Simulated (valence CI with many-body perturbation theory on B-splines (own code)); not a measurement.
# E1 line list for Lr97+

Level of theory: relativistic CI+MBPT: four valence electrons over a frozen Dirac-Fock core [He], radial functions for each j: 11 s, 11 p, 9 d, 7 f, 5 g, 2 h, 1 i, with the one-electron correlation potential Σ1, the two-electron term Σ2, the three-electron term Σ3, Breit, model QED; selected CI, second order for the rest (own B-spline code, finite nucleus).

The last digits are not significant, and no measured levels were compared; by estimate large intervals hold to a few tenths of a per cent, small ones and those within an open d or f shell to about a per cent. Among the levels kept, up to 260 cm⁻¹ of a level comes from second order outside the variational space, and about a tenth of that is noise between levels of different J, which matters for small intervals.

Lines 1 to 50 of 296 in falling wavelength, among levels below 32994 eV, chosen from the strongest by gf and those to the six lowest levels. Wavelengths and rates use the calculated energies. Electric multipoles are in the length gauge, E1 and E2 with the static RPA response of the core. Weak lines are less certain than strong ones. Lines between different terms over intervals too small for the method are left out, as are lines whose strength nearly cancels. The highest levels of a list are the least certain.

Levels are named by their leading jj configuration (3d3/2^4 stands for four electrons in 3d with j = 3/2), which in mixed levels can hold well under half, so a name can repeat and another be missing. Letters in brackets count levels of one name in rising energy.

```tsv
λ vac (Å)	Upper	Lower	A (s⁻¹)	S (a.u.) with core polarisation	S without
220.9	(2s^2 2p1/2 4p1/2) J=1	(2s^2 2p1/2 4s) J=1	1.66e+09	2.65e-02	2.65e-02
196.1	(2s 2p1/2^2 4p1/2) J=1	(2s 2p1/2^2 4s) J=1	2.44e+09	2.72e-02	2.72e-02
146.9	(2s^2 2p1/2 4p1/2) J=0	(2s^2 2p1/2 4s) J=1	8.75e+09	1.37e-02	1.37e-02
118.9	(2s 2p1/2 2p3/2 3p1/2) J=3	(2s 2p1/2 2p3/2 3s) J=2 [b]	2.04e+09	1.18e-02	1.18e-02
101.6	(2s 2p1/2 2p3/2 3p1/2) J=2 [c]	(2s 2p1/2 2p3/2 3s) J=2 [c]	2.74e+09	7.09e-03	7.09e-03
98.63	(2p1/2^2 2p3/2 3p1/2) J=2	(2p1/2^2 2p3/2 3s) J=1	3.78e+09	8.95e-03	8.95e-03
88.04	(2p1/2^2 2p3/2 3p1/2) J=2	(2p1/2^2 2p3/2 3s) J=2	5.53e+09	9.31e-03	9.31e-03
87.96	(2s 2p1/2 2p3/2 3p1/2) J=2 [c]	(2s 2p1/2 2p3/2 3s) J=1 [b]	4.35e+09	7.31e-03	7.31e-03
87.30	(2p1/2^2 2p3/2 3p1/2) J=1	(2p1/2^2 2p3/2 3s) J=2	9.22e+09	9.08e-03	9.08e-03
87.21	(2s^2 2p1/2 3p1/2) J=1	(2s^2 2p1/2 3s) J=1	7.05e+09	6.92e-03	6.92e-03
81.30	(2s 2p1/2 2p3/2 3p1/2) J=3	(2s 2p1/2 2p3/2 3s) J=3	6.14e+09	1.14e-02	1.14e-02
80.12	(2s 2p1/2 2p3/2 3p1/2) J=1 [a]	(2s 2p1/2 2p3/2 3s) J=2 [a]	1.13e+10	8.62e-03	8.62e-03
76.41	(2s 2p1/2^2 3p1/2) J=1	(2s 2p1/2^2 3s) J=1	1.14e+10	7.55e-03	7.55e-03
75.32	(2s 2p1/2 2p3/2 3p1/2) J=2 [a]	(2s 2p1/2 2p3/2 3s) J=2 [a]	7.53e+09	7.94e-03	7.94e-03
74.49	(2s^2 2p3/2 3p1/2) J=2	(2s^2 2p3/2 3s) J=1	8.78e+09	8.96e-03	8.96e-03
68.32	(2s^2 2p3/2 3p1/2) J=2	(2s^2 2p3/2 3s) J=2	1.13e+10	8.91e-03	8.91e-03
67.90	(2s^2 2p3/2 3p1/2) J=1	(2s^2 2p3/2 3s) J=2	1.91e+10	8.84e-03	8.84e-03
56.08	(2s 2p1/2 2p3/2 3p1/2) J=1 [c]	(2s 2p1/2 2p3/2 3s) J=2 [c]	2.23e+10	5.81e-03	5.81e-03
51.87	(2s^2 2p1/2 3p1/2) J=0	(2s^2 2p1/2 3s) J=1	5.77e+10	3.97e-03	3.98e-03
51.34	(2s 2p1/2 2p3/2 3p1/2) J=2 [b]	(2s 2p1/2 2p3/2 3s) J=3	3.49e+10	1.16e-02	1.16e-02
30.61	(2s 2p1/2 2p3/2^2) J=2 [a]	(2s^2 2p3/2^2) J=2	5.61e+09	3.97e-04	3.98e-04
27.71	(2s 2p1/2 2p3/2^2) J=3	(2s^2 2p3/2^2) J=2	2.52e+10	1.85e-03	1.85e-03
25.36	(2s 2p1/2^2 3d5/2) J=3	(2s^2 2p1/2 3d5/2) J=2	9.57e+10	5.39e-03	5.40e-03
24.15	(2s 2p1/2^2 3d5/2) J=2	(2s^2 2p1/2 3d5/2) J=3	5.76e+10	2.00e-03	2.01e-03
24.01	(2s 2p1/2^2 2p3/2) J=2	(2s^2 2p1/2 2p3/2) J=2	3.39e+10	1.16e-03	1.16e-03
23.42	(2s 2p1/2^2 2p3/2) J=2	(2s^2 2p1/2 2p3/2) J=1	3.80e+10	1.20e-03	1.21e-03
21.69	(2s 2p1/2^2 3d5/2) J=3	(2s 2p1/2^2 3p3/2) J=2	6.82e+11	2.40e-02	2.40e-02
21.41	(2s 2p1/2^2 3d5/2) J=2	(2s 2p1/2^2 3p3/2) J=1	7.48e+11	1.81e-02	1.81e-02
21.39	(2s^2 2p1/2 3d5/2) J=2	(2s^2 2p1/2 3p3/2) J=1	7.85e+11	1.89e-02	1.90e-02
21.35	(2s^2 2p1/2 3d5/2) J=3	(2s^2 2p1/2 3p3/2) J=2	8.14e+11	2.74e-02	2.74e-02
21.30	(2s^2 2p1/2 3d5/2) J=2	(2s^2 2p1/2 3p3/2) J=2	1.07e+11	2.55e-03	2.55e-03
20.85	(2s 2p1/2^2 3d5/2) J=2	(2s 2p1/2^2 3p3/2) J=2	9.84e+10	2.20e-03	2.20e-03
20.32	(2s 2p1/2 2p3/2^2) J=1 [a]	(2s^2 2p3/2^2) J=2	6.03e+10	7.49e-04	7.50e-04
20.31	(2s 2p1/2 2p3/2^2) J=2 [b]	(2s^2 2p3/2^2) J=2	4.35e+10	9.00e-04	9.01e-04
20.05	(2s 2p1/2 2p3/2^2) J=1 [b]	(2s^2 2p3/2^2) J=2	1.62e+09	1.93e-05	1.94e-05
18.95	(2p1/2^2 2p3/2 3p1/2) J=2	(2s 2p1/2 2p3/2 3p1/2) J=3	1.77e+11	2.97e-03	2.97e-03
18.79	(2s 2p1/2^2 2p3/2) J=1	(2s^2 2p1/2 2p3/2) J=2	1.20e+11	1.18e-03	1.18e-03
18.62	(2p1/2^2 2p3/2 3s) J=2	(2s 2p1/2 2p3/2 3s) J=3	1.32e+11	2.10e-03	2.10e-03
18.42	(2s 2p1/2^2 2p3/2) J=1	(2s^2 2p1/2 2p3/2) J=1	2.53e+10	2.34e-04	2.35e-04
17.14	(2p1/2^2 2p3/2^2) J=2	(2s 2p1/2 2p3/2^2) J=3	2.14e+11	2.67e-03	2.67e-03
13.23	(2s^2 2p1/2 4p3/2) J=1	(2s^2 2p1/2 4s) J=1	4.36e+12	1.50e-02	1.50e-02
13.21	(2s^2 2p1/2 4p3/2) J=2	(2s^2 2p1/2 4s) J=1	1.29e+13	7.37e-02	7.37e-02
13.20	(2s^2 2p1/2 4p3/2) J=1	(2s^2 2p1/2 4s) J=0	8.74e+12	2.97e-02	2.97e-02
5.722	(2s^2 2p1/2 3d3/2) J=1	(2s^2 2p1/2 3p1/2) J=0	2.14e+13	5.93e-03	5.93e-03
5.593	(2s 2p1/2^2 3d3/2) J=1	(2s 2p1/2^2 3p1/2) J=0	2.36e+13	6.11e-03	6.11e-03
5.579	(2s 2p1/2^2 3d3/2) J=1	(2s 2p1/2^2 3p1/2) J=1	1.21e+13	3.10e-03	3.10e-03
5.572	(2s 2p1/2^2 3p3/2) J=1	(2s 2p1/2^2 3s) J=0	3.29e+13	8.44e-03	8.44e-03
5.571	(2s 2p1/2^2 3d3/2) J=2	(2s 2p1/2^2 3p1/2) J=1	3.53e+13	1.50e-02	1.50e-02
5.547	(2s^2 2p1/2 3d3/2) J=2	(2s^2 2p1/2 3p1/2) J=1	3.56e+13	1.50e-02	1.50e-02
5.478	(2s^2 2p1/2 3d3/2) J=1	(2s^2 2p1/2 3p1/2) J=1	1.28e+13	3.12e-03	3.12e-03
```

The calculation behind this took 2.9 min of wall time on one thread of Arm Neoverse V1. The host was shared with other jobs, which can slow a run.
